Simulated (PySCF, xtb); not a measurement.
C4H5F, SMILES F[C@H]1C=CC1.

GFN2-xTB run with xtb 6.7.1 at its own geometry gives an orbital gap of 5.09 eV and a dipole moment of 2.31 D.

The structure is a stationary point at PBE0-D3(BJ)/def2-SVP. The structure was generated by enumeration; whether it is a known compound was not checked.

Question: What does CAM-B3LYP/def2-TZVP run with PySCF give? (The exact figures need the calculation; the answer reports its results.)

Answer: gap 10.02 eV (levels -9.05 and 0.97 eV), dipole 1.94 D.
